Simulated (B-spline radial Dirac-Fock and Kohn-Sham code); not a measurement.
**Magnetic form factor of the 3d shell of Pu⁶⁷⁺**

System: Pu⁶⁷⁺, configuration 1s2 2s2 2p6 3s2 3p6 3d9.

Input of the calculation (task.json; shells as n, l, electrons):

```json
{"items": [{
  "Z": 94,
  "q": 67,
  "cfg": [[1, 0, 2], [2, 0, 2], [2, 1, 6], [3, 0, 2], [3, 1, 6], [3, 2, 9]],
  "A": 244,
  "rrms": 5.8948,
  "do": ["scatter"],
  "s": [0.0, 0.05, 0.1, 0.15, 0.2, 0.25, 0.3, 0.35, 0.4, 0.45, 0.5, 0.6, 0.7, 0.8, 0.9, 1.0, 1.1, 1.2, 1.4, 1.6, 1.8, 2.0, 2.5, 3.0, 3.5, 4.0, 5.0, 6.0],
  "pz": [0, 0.1, 0.2, 0.3, 0.4, 0.5, 0.6, 0.8, 1.0, 1.2, 1.4, 1.6, 1.8, 2.0, 2.5, 3.0, 4.0, 5.0, 7.0, 10.0, 15.0, 20.0, 30.0, 40.0, 60.0, 100.0],
  "hv_scatter": [1000, 5000, 8047.8, 10000, 17479.3, 30000, 200000, 500000]
}]}
```

Launch: `python xray_run.py task.json out`

Method: relativistic Hartree-Fock (Dirac-Fock) wave functions, averaged over the configuration. Computed with a B-spline atomic structure program. ⟨j_K⟩ is the integral of the 3d radial density with the spherical Bessel function j_K(4πsr), s = sin θ/λ.

```
s (Å⁻¹)    ⟨j0⟩    ⟨j2⟩    ⟨j4⟩
      0  1.0000  0.0000  0.0000
   0.05  0.9996  0.0001  0.0000
    0.1  0.9986  0.0006  0.0000
   0.15  0.9968  0.0013  0.0000
    0.2  0.9943  0.0023  0.0000
   0.25  0.9911  0.0035  0.0000
    0.3  0.9872  0.0051  0.0000
   0.35  0.9827  0.0069  0.0000
    0.4  0.9774  0.0090  0.0000
   0.45  0.9715  0.0113  0.0001
    0.5  0.9649  0.0139  0.0001
    0.6  0.9499  0.0198  0.0002
    0.7  0.9324  0.0266  0.0003
    0.8  0.9126  0.0343  0.0005
    0.9  0.8908  0.0426  0.0008
      1  0.8669  0.0516  0.0012
    1.1  0.8413  0.0611  0.0017
    1.2  0.8142  0.0711  0.0024
    1.4  0.7559  0.0918  0.0042
    1.6  0.6938  0.1130  0.0067
```

Radial moments of the shell: ⟨r²⟩ = 0.01939, ⟨r⁴⟩ = 0.0006346, ⟨r⁶⟩ = 3.147e-05 in powers of bohr.
